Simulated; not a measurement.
System: BH, net charge 0, triplet state. SMILES: [BH]
Geometry: optimised at B3LYP-D3(BJ)/def2-TZVP.

Quantity: vertical ionisation energy (to the doublet state of charge +1; each state is the SCF solution reached for its spin), in eV. Frozen core in correlated methods unless marked; unrestricted references for open shells; no spin-orbit coupling. No relativistic terms. CBS(X,Y): correlation extrapolated as X^-3; Hartree-Fock from the larger set.

| level | program | vertical ionisation energy (eV) |
|---|---|---|
| HF/aug-cc-pVTZ | unnamed code | 8.04 |

Predict the CCSD(T)/CBS(aug-cc-pVTZ,aug-cc-pVQZ) result.

8.46 eV
